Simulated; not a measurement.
`OB(O)S` + `CCO` → `CCOB(O)O` + H₂S  (ligand exchange at a B–S bond)

Computed with an electronic-structure code on PBE0-D4/def2-TZVP structures; ΔE is electronic, products minus reactants. CCSD(T)/CBS adds triple-zeta CCSD(T) − MP2 to the extrapolated MP2 energy (def2 sets, frozen cores). This one scheme is used for every species. Functionals use def2-TZVPP. B3LYP here is the variant with VWN-RPA as its local correlation; programs differ in this. One conformer a species, not always the lowest.

```tsv
level	ΔE (kJ/mol)
PBE0-D4	-67.7
PBE	-61.6
B3LYP	-75.2
HF/def2-QZVPP	-90.1
```

(1) What does CCSD(T)/CBS give? (An estimate is asked.)

Largest T1 diagnostic among the species: 0.012.

Results:

(1) The program gave: -74.7 kJ/mol. The listed levels differ from it by 7.0, 13.1, -0.5, -15.4 kJ/mol.

From PBE to PBE0 (25 % exact exchange), in def2-TZVPP and without D4, ΔE moves by −5.1 kJ/mol. In def2-TZVPP, CCSD(T) changes the Hartree–Fock value by +12.5 kJ/mol (the triples alone add +2.8 kJ/mol) and MP2 changes it by +16.2 kJ/mol.

CCSD(T)/CBS has its own doubt, a few kJ/mol and more with outer-core shells, so smaller differences from it don't rank the levels.

Wall-clock times of runs on species here: PBE0-D4/def2-TZVP vibrational analysis (3 runs), 2.9 to 88 s each. They ran on 2 threads (processor not recorded). Development build of the program.
